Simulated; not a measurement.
Consider the redistribution: `Cl[SiH2]C[SiH2]Cl` + `[OH][SnH2][OH]` → `[SiH3]C[SiH2]Cl` + `[OH][SnH]([OH])[Cl]`.

Computed with an electronic-structure code on PBE0-D4/def2-TZVP structures; ΔE is electronic, products minus reactants. CBS: MP2 limit from def2 TZ/QZ plus the TZ coupled-cluster correction, frozen cores. Functionals use def2-TZVPP. B3LYP here is the variant with VWN-RPA as its local correlation; programs differ in this. def2 core potentials past Kr. For Sn outer-core shells are correlated without core-valence functions, which leaves a few kJ/mol of doubt a bond. One conformer a species, not always the lowest.

`Cl[SiH2]C[SiH2]Cl`:

```xyz
11

Cl   -1.702    0.303    2.851
Si   -0.943   -0.582    1.156
C     0.082    0.649    0.209
Si    0.865   -0.006   -1.348
Cl    1.953    1.484   -2.259
H    -2.090   -1.053    0.346
H    -0.121   -1.738    1.586
H    -0.552    1.502   -0.052
H     0.876    1.019    0.867
H    -0.166   -0.459   -2.311
H     1.797   -1.118   -1.045
```

`[OH][SnH2][OH]`:

Cartesian coordinates in Å:
```
O -1.548 -0.663 -0.056
Sn 0.024 0.419 0.400
O 1.498 -0.179 -0.748
H -1.824 -0.563 -0.970
H -0.185 2.048 -0.038
H 0.306 0.040 2.033
H 1.728 -1.102 -0.621
```

`[SiH3]C[SiH2]Cl`:

Cartesian coordinates in Å:
```
Si -1.393 -0.763 0.422
C -0.257 0.688 0.067
Si 1.464 0.208 -0.436
Cl 2.601 1.892 -0.787
H -2.743 -0.282 0.814
H -1.523 -1.620 -0.787
H -0.840 -1.589 1.528
H -0.698 1.296 -0.729
H -0.198 1.317 0.962
H 2.137 -0.562 0.637
H 1.451 -0.583 -1.690
```

`[OH][SnH]([OH])[Cl]`:

Cartesian coordinates in Å:
```
O 0.739 -0.913 1.185
Sn -0.450 -0.208 -0.188
O 0.658 0.398 -1.662
Cl -1.482 1.619 0.811
H 0.656 -0.440 2.017
H -1.568 -1.321 -0.788
H 1.447 0.866 -1.375
```

```tsv
level	ΔE (kJ/mol)	difference from CCSD(T)/CBS
revPBE-D4	-1.5	0.6
r2SCAN-D4	-1.3	0.8
B97M-V	1.9	4.0
PBE0-D4	0.1	2.2
BHLYP-D4	-2.1	0.0
B2PLYP	-1.0	1.1
PBE-QIDH	1.6	3.7
PBE	-1.4	0.7
BLYP	-4.3	-2.2
B3LYP	-2.3	-0.2
r2SCANh	-0.7	1.4
r2SCAN0	0.3	2.4
CAM-B3LYP	0.3	2.4
CCSD/def2-SVP	-7.2	-5.1
MP2/def2-QZVPP	0.5	2.6
MP2/CBS(def2)	-0.7	1.4
CCSD(T)/CBS	-2.1	0
```

Largest T1 diagnostic among the species: 0.014.

Leaving LDA and LC-ωPBE aside and taking each functional with its dispersion term where it has one, the values, not all of them listed here, spread over 5.9 kJ/mol, from BLYP-D4 to ωB97M-V. LDA lies +5.7 kJ/mol from PBE without D4. At CCSD(T), def2-SVP lies −5.2 kJ/mol from the extrapolated value and def2-TZVPP +3.6 kJ/mol.

CCSD(T)/CBS has its own doubt, a few kJ/mol and more with outer-core shells, so smaller differences from it don't rank the levels.

Wall-clock times of runs on species here (7 to 11 atoms): revPBE-D4/def2-TZVPP single point (4 runs), 0.9 to 6.5 s each on 2 to 4 threads; BHLYP-D4/def2-TZVPP single point (4 runs), 1.2 to 13 s each on 2 to 4 threads; CCSD(T)/def2-SVP single point (4 runs), 1.4 to 13 s each on 2 to 4 threads; B97M-V/def2-TZVPP single point (4 runs), 3.4 to 21 s each on 2 to 4 threads; wB97M-V/def2-TZVPP single point (4 runs), 4.5 to 30 s each on 2 to 4 threads; PBE0-D4/def2-TZVP vibrational analysis (4 runs), 40 s to 3.5 min each on 2 to 4 threads, plus one NVIDIA H100 GPU for one of the runs. The processor was Arm Neoverse V2 (where recorded). Some hosts and some GPUs were shared with other jobs. The program was a development build.
